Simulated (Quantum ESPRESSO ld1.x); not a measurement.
Neutral astatine, configuration [Hg] 6p4.5 7s0.5 (fractional occupations, a model configuration). Method: scalar-relativistic Kohn-Sham, LDA (Slater exchange, Perdew-Wang correlation), spin-polarised, spherical densities, point nucleus; open shells are filled with parallel spins first; computed with ld1.x of Quantum ESPRESSO 7.5.

Normalised radial functions P(r) = r R(r), r in bohr:

| r | 5d up | 7p up |
|---|---|---|
| 0.001401 | 0.0000 | 0.0004 |
| 0.001976 | 0.0001 | 0.0008 |
| 0.00281 | 0.0002 | 0.0014 |
| 0.003963 | 0.0006 | 0.0024 |
| 0.005591 | 0.0014 | 0.0040 |
| 0.007886 | 0.0035 | 0.0067 |
| 0.01121 | 0.0087 | 0.0108 |
| 0.01582 | 0.0205 | 0.0162 |
| 0.02231 | 0.0461 | 0.0220 |
| 0.03147 | 0.0967 | 0.0253 |
| 0.04439 | 0.1834 | 0.0208 |
| 0.06312 | 0.3023 | 0.0032 |
| 0.08904 | 0.3872 | -0.0226 |
| 0.1256 | 0.3118 | -0.0350 |
| 0.1772 | -0.0225 | -0.0089 |
| 0.2519 | -0.4609 | 0.0400 |
| 0.3553 | -0.5132 | 0.0405 |
| 0.5012 | 0.0514 | -0.0286 |
| 0.7071 | 0.8012 | -0.0774 |
| 1.005 | 1.0729 | -0.0162 |
| 1.418 | 0.7696 | 0.0981 |
| 2 | 0.3389 | 0.1413 |
| 2.822 | 0.0888 | 0.0564 |
| 4.012 | 0.0116 | -0.1193 |
| 5.66 | 0.0007 | -0.2857 |
| 7.983 | 0.0000 | -0.3571 |
| 11.26 | 0.0000 | -0.2861 |
| 16.01 | 0.0000 | -0.1415 |
| 22.59 | 0.0000 | -0.0436 |
| 31.86 | 0.0000 | -0.0078 |

5d up: eigenvalue -41.823 eV, 2 radial nodes at r = 0.174, 0.490 bohr, <r> = 1.12 bohr, 90 % of the charge inside 1.67 bohr. 7p up (empty): eigenvalue -0.440 eV, 5 radial nodes at r = 0.0661, 0.189, 0.444, 1.06, 3.20 bohr, <r> = 9.58 bohr, 90 % of the charge inside 14.4 bohr.

Run time: the run behind this took 1 s of wall time on one thread (processor not recorded).
